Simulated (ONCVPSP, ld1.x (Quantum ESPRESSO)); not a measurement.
Pseudopotentials across the periodic table

Generated with ld1.x 7.5 (TM, RRKJ, ultrasoft, PAW), atompaw 4.2 or ONCVPSP 4.0.1. The cutoff is in Ry: for ld1.x and atompaw files where the sum of valence levels is converged to 10 mRy in a Bessel basis, for ONCV files where the hardest occupied wave has 1 mHa per electron of residual kinetic energy. The error is the largest all-electron minus pseudo excitation energy over each file’s own test configurations (ionisations up to +4, promotions, holes and added fractions of an electron), all of which were solved. The labels leave out finer settings (local radius, basis sizes, second energies), which also bear on the numbers. Spin-polarised tests are not counted. The rows are a selection from randomly drawn settings: files with unsolved tests, undetermined cutoffs or missed reference levels are left out.

A true bound ghost makes a file unfit for plane-wave use even where its test errors are small: the radial tests pick states by their node count and pass the ghost by.

| element | potential | cutoff (Ry) | largest error (meV) | bound ghosts |
| --- | --- | --- | --- | --- |
| Ne | ONCV, LDA (Perdew-Wang 92), scalar-relativistic, rc 0.55/1.40 (sp), local smoothed, core correction no, reference 2s2 2p4.5, qcut 11.5/8.2, projectors 2/1 | 209 | +160 | none |
| Fe | ONCV, PBEsol, fully relativistic, rc 1.30/0.95/1.05 (spd), local smoothed, core correction yes, reference 3s2 3p6 3d6, qcut 8.9/8.5/14.3, projectors 1/2/2 | 155 | +860 | none |
| Ga | ONCV, PBE, fully relativistic, rc 1.55/2.65/0.65/2.70 (spdf), local smoothed, core correction yes, reference 3d10 4s1 4p2, qcut 3.3/2.9/12.7/4.5, projectors 2/1/2/2 | 1483 | -286 | s, p3/2, p1/2 |
| Se | ONCV, PBE, fully relativistic, rc 0.80/0.95/0.55/1.00 (spdf), local smoothed, core correction yes, reference 3s2 3p6 3d10 4s2 4p4, qcut 12.9/15.5/20.8/12.1, projectors 2/2/3/3 | 769 | +22 | none |
| Xe | TM, Wu–Cohen, scalar-relativistic, rc 1.58/2.48/1.24 (spd), local d, core correction yes, reference 4d10 5s2 5p6 | 120 | -360 | s, p |
| Pt | ONCV, PBE, scalar-relativistic, rc 1.80/1.85/1.70 (spd), local smoothed, core correction no, reference 5s2 5p6 5d9 6s1, qcut 7.6/8/7.9, projectors 2/2/2 | 42 | -14 | none |
| Am | ONCV, LDA (Perdew-Wang 92), scalar-relativistic, rc 2.15/2.65/4.00/1.25 (spdf), local smoothed, core correction yes, reference 5f6 6s2 6p6 6d1 7s2, qcut 6.9/4.9/3.7/9.8, projectors 2/2/2/2 | 151 | -104 | s, p, d, f |
| Cm | ONCV, PBE, scalar-relativistic, rc 2.20/2.55/2.55/1.55 (spdf), local smoothed, core correction no, reference 5f7 6s2 6p6 6d2 7s1, qcut 5.6/6.4/3.4/9.1, projectors 2/1/2/3 | 76 | -6.6 | s, p |

Fill in the row for Au: ONCV, Wu-Cohen, scalar-relativistic, rc 1.32/1.36/1.32 (spd), local smoothed, core correction no, reference 5s2 5p6 5d9, qcut 8.1/8.9/7, projectors 2/2/1.

cutoff 63 Ry, largest error +8.9 meV, bound ghosts: none.

Timing: 9 timed runs behind this took 2.6 to 17 s of wall time each (median 6.8 s), on one thread (processor not recorded).
